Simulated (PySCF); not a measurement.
A series of related molecules.

All values: PBE0/pcSseg-1 (PySCF) at GFN2-xTB geometries, gas phase, one conformer each.

**Question.** Rank by the highest Hirshfeld charge on any atom, lowest value first.
A. `CO[Si@H](C[SiH3])[SiH2][SiH3]`
B. `[SiH3]C[Si@H]([SiH2][SiH3])S[SiH3]`
C. `[SiH3]C[C@H](O[SiH3])[SiH2][SiH3]`
D. `[SiH3]C[Si@H](O[SiH3])[SiH2][SiH3]`

**Answer.** B (+0.304 e), A (+0.332 e), C (+0.376 e), D (+0.387 e).

**Question.** Rank by LUMO energy, lowest first.
A. `CO[Si@H](C[SiH3])[SiH2][SiH3]`
B. `[SiH3]C[C@H](O[SiH3])[SiH2][SiH3]`
C. `[SiH3]O[SiH]([SiH2][SiH3])[SiH2][SiH3]`
D. `[SiH3]C[Si@H]([SiH2][SiH3])S[SiH3]`
E. `C[SiH2][Si@@H](C[SiH3])O[SiH3]`

**Answer.** C (-1.47 eV), D (-0.68 eV), A (-0.51 eV), E (-0.34 eV), B (-0.19 eV).

**Question.** Rank by the highest IAO charge on any atom, highest value first.
A. `[SiH3]C[Si@H](O[SiH3])[SiH2][SiH3]`
B. `[SiH3]C[Si@@H](OC)[SiH2][SiH3]`
C. `[SiH3]C[Si@H]([SiH2][SiH3])S[SiH3]`

**Answer.** A (+0.898 e), B (+0.880 e), C (+0.603 e).

All values together:

```tsv
SMILES	change	formula	μ (D)	HOMO (eV)	LUMO (eV)	lowest IAO charge (e)	highest IAO charge (e)	lowest Hirshfeld charge (e)	highest Hirshfeld charge (e)
[SiH3]C[Si@H](O[SiH3])[SiH2][SiH3]	parent	CH14OSi5	0.65	-7.85	-0.66	-0.885 (O)	+0.898 (Si)	-0.306 (O)	+0.387 (Si)
[SiH3]C[C@H](O[SiH3])[SiH2][SiH3]	Si replaced by C	C2H14OSi4	0.90	-7.45	-0.19	-0.655 (O)	+0.868 (Si)	-0.210 (O)	+0.376 (Si)
[SiH3]C[Si@H]([SiH2][SiH3])S[SiH3]	O replaced by S	CH14SSi5	1.78	-7.22	-0.68	-0.811 (C)	+0.603 (Si)	-0.245 (C)	+0.304 (Si)
C[SiH2][Si@@H](C[SiH3])O[SiH3]	Si replaced by C	C2H14OSi4	0.92	-7.61	-0.34	-0.891 (O)	+0.885 (Si)	-0.304 (O)	+0.386 (Si)
CO[Si@H](C[SiH3])[SiH2][SiH3]	Si replaced by C	C2H14OSi4	1.90	-7.95	-0.51	-0.840 (C)	+0.880 (Si)	-0.253 (C)	+0.332 (Si)
[SiH3]O[SiH]([SiH2][SiH3])[SiH2][SiH3]	C replaced by Si	H14OSi6	0.32	-7.69	-1.47	-0.895 (O)	+0.885 (Si)	-0.309 (O)	+0.382 (Si)
```

Conformers: `[SiH3:1][CH2:2][Si@H:3]([O:4][SiH3:5])[SiH2:6][SiH3:7]` with Si1–C2–Si3–O4 -179°, C2–Si3–O4–Si5 -56°, C2–Si3–Si6–Si7 46°; `[SiH3:1][CH2:2][C@H:3]([O:4][SiH3:5])[SiH2:6][SiH3:7]` with Si1–C2–C3–O4 -59°, C2–C3–O4–Si5 130°, C2–C3–Si6–Si7 69°; `[SiH3:1][CH2:2][Si@H:3]([SiH2:4][SiH3:5])[S:6][SiH3:7]` with Si1–C2–Si3–Si4 60°, C2–Si3–Si4–Si5 -169°, C2–Si3–S6–Si7 -51°; `[CH3:1][SiH2:2][Si@@H:3]([CH2:4][SiH3:5])[O:6][SiH3:7]` with C1–Si2–Si3–C4 68°, Si2–Si3–C4–Si5 170°, Si2–Si3–O6–Si7 -130°; `[CH3:1][O:2][Si@H:3]([CH2:4][SiH3:5])[SiH2:6][SiH3:7]` with C1–O2–Si3–C4 -55°, O2–Si3–C4–Si5 -53°, O2–Si3–Si6–Si7 25°; `[SiH3:1][O:2][SiH:3]([SiH2:4][SiH3:5])[SiH2:6][SiH3:7]` with Si1–O2–Si3–Si4 -51°, O2–Si3–Si4–Si5 -54°, O2–Si3–Si6–Si7 33°.

**Question.** Give the shifts from the parent, `[SiH3]C[Si@H](O[SiH3])[SiH2][SiH3]`.

**Answer.** 
```json
{"SMILES": "[SiH3]C[C@H](O[SiH3])[SiH2][SiH3]", "change in μ (D)": "+0.25", "change in HOMO (eV)": "+0.40", "change in LUMO (eV)": "+0.47"}
{"SMILES": "[SiH3]C[Si@H]([SiH2][SiH3])S[SiH3]", "change in μ (D)": "+1.13", "change in HOMO (eV)": "+0.63", "change in LUMO (eV)": "-0.02"}
{"SMILES": "C[SiH2][Si@@H](C[SiH3])O[SiH3]", "change in μ (D)": "+0.27", "change in HOMO (eV)": "+0.24", "change in LUMO (eV)": "+0.32"}
{"SMILES": "CO[Si@H](C[SiH3])[SiH2][SiH3]", "change in μ (D)": "+1.25", "change in HOMO (eV)": "-0.10", "change in LUMO (eV)": "+0.15"}
{"SMILES": "[SiH3]O[SiH]([SiH2][SiH3])[SiH2][SiH3]", "change in μ (D)": "-0.33", "change in HOMO (eV)": "+0.16", "change in LUMO (eV)": "-0.81"}
```

Run times: 6 timed runs behind this (PBE0/pcSseg-1 NMR shielding; inputs of 21 atoms) needed 49 to 91 s of wall time each (median 54 s), on one thread of Arm Neoverse N1 or Arm Neoverse V1. The hosts were shared, so the times are rough.
